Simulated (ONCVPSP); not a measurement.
## strontium: excitation energies, all-electron against ONCV

ONCVPSP 4.0.1 input, shortened (lines: element, Z, core and valence counts, functional; n l f; lmax; l rc ep ncon nbas qcut; lloc lpopt rc5 dvloc0; l nproj debl; icmod fcfact rcfact), PBEsol, scalar-relativistic:

```
  Sr 38.00    6    4  -116133      upf
    1    0    2.00
    2    0    2.00
    2    1    6.00
    3    0    2.00
    3    1    6.00
    3    2   10.00
    4    0    2.00
    4    1    6.00
    4    2    1.00
    5    0    1.00
    2
    0    2.00    0.00    3    8    7.10
    1    1.75    0.00    5    8    5.60
    2    4.00    0.00    4    9    3.50
    4    5    1.25   -1.00
    0    3    0.70
    1    2    0.90
    2    1    3.50
    1    0.30    0.00
```

Energies are relative to the spin-unpolarised reference configuration 4s2 4p6 4d1 5s1; without spin polarisation the order of configurations can differ from experiment. Not all tests gave a result: 1 of 4 tests not solved or not reliable.

| valence configuration | charge | ΔE all-electron (eV) | error AE − PS (meV) |
| --- | --- | --- | --- |
| 4s2 4p6 4d0 5s2 | 0 | -2.332 | +26 |
| 4s2 4p6 4d0 5s1 | +1 | 3.564 | +39 |
| 4s2 4p6 4d0 5s1 5p1 | 0 | -0.018 | +39 |

Levels in the configuration 4s2 4p6 4d0 5s2:

```tsv
level	all-electron (eV)	pseudo (eV)
4s	-40.874	-40.669
4p	-22.807	-22.645
5s	-3.536	-3.529
```

The ONCVPSP run behind this needed 4 s (wall time) on one thread (processor not recorded).
